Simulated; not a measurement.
Worked example: C2H2F2 + C3H7I → C2H2FI + C3H7F

Species: C2H2F2 (1,2-difluoroethene) `F/C=C/F`, singlet; C3H7I (2-iodopropane) `CC(C)I`, singlet; C2H2FI `F/C=C/I`, singlet; C3H7F (2-fluoropropane) `CC(C)F`, singlet. The partners trade F for I; both sit on C, so the bond types are kept.

Shapes, held fixed at every level: PBE0-D4/def2-TZVP. Programs: an electronic-structure code. The zero-point and thermal change to 298 K, harmonic and unscaled (PBE0-D4/def2-TZVP), is -0.5 kJ/mol.

At CCSD(T)/def2-TZVPP; 1 Eh = 2625.50 kJ/mol:

```
species  energy (Eh)
 C2H2F2  -276.702119
  C3H7I  -415.460775
 C2H2FI  -474.113217
  C3H7F  -218.057166
```

Problem. Work out ΔH(298 K) of the reaction at this level.

Solution. 
1. Products less reactants: (-474.113217) + (-218.057166) − [(-276.702119) + (-415.460775)] = -0.007489 Eh = -19.7 kJ/mol.
2. With the thermal change: -19.7 + (-0.5) = -20.2 kJ/mol.

Other levels give -21.8 (wB97M-V/def2-TZVPP) to -13.7 kJ/mol (MP2/def2-SVP). No measured value is set beside it here. For atoms past krypton def2 sets carry core potentials with scalar relativity. Outer-core shells of I are correlated in most correlated rows, in sets that cover them unevenly.

Time and hardware: 28 timed runs behind this (inputs of 6 to 11 atoms) took 0.6 s to 2.6 min of wall time each (median 4 s), on 2 to 4 threads of Arm Neoverse V2 or Intel Xeon Platinum 8488C (where recorded). Some hosts were shared, and the program was a development build.
